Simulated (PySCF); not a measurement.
**C₆ coefficients of unlike pairs at PBE0**

Calculated with PySCF 2.14 from the dipole response of each species, C₆(A,B) = (3/π) ∫ α_A(iu) α_B(iu) du, in atomic units, from isotropic polarisabilities. For ions this is the dispersion term alone; charge-induced terms of lower order in 1/R come first.

| species | configuration | basis | relativity | α (bohr³) | C₆ (like pair) |
| --- | --- | --- | --- | --- | --- |
| Ba⁺ | [Xe] 6s1 (2S) | aug-cc-pwCVTZ-X2C with one added diffuse shell each of s, p, d, f type (12s11p9d5f) | spin-free X2C | 142.0 | 1587 |
| Kr²⁺ | [Ar] 3d10 4s2 4p4 (3P) | x2c-TZVPPall with one added diffuse shell each of s, p, d type (7s6p5d1f) | spin-free X2C | 7.414 | 35.93 |
| Cr²⁺ | [Ar] 3d4 (5D) | x2c-TZVPPall with one added diffuse shell each of s, p, d, f type (7s6p5d3f1g) | spin-free X2C | 4.265 | 12.55 |
| Rn³⁺ | [Xe] 4f14 5d10 6s2 6p3 (4S) | aug-cc-pVQZ-PP with one added diffuse shell each of s, p, d, f, g type with ECP60MDF (8s8p6d4f3g) | core potential | 11.02 | 78.03 |

Problem. Estimate C₆ for Rn³⁺ with Cr²⁺.

Solution. The integral gives 31.11. The combination rule 2 C_A C_B / (C_A α_B/α_A + C_B α_A/α_B) gives 31.27 and the geometric mean 31.29.

No spin-orbit coupling is included, so Rn³⁺, close to jj coupling, stand for model states.

The other pairs:

| pair | C₆ |
| --- | --- |
| Kr²⁺, Ba⁺ | 171.8 |
| Rn³⁺, Kr²⁺ | 52.83 |
| Cr²⁺, Ba⁺ | 98.39 |
| Rn³⁺, Ba⁺ | 253.6 |
| Cr²⁺, Kr²⁺ | 20.95 |
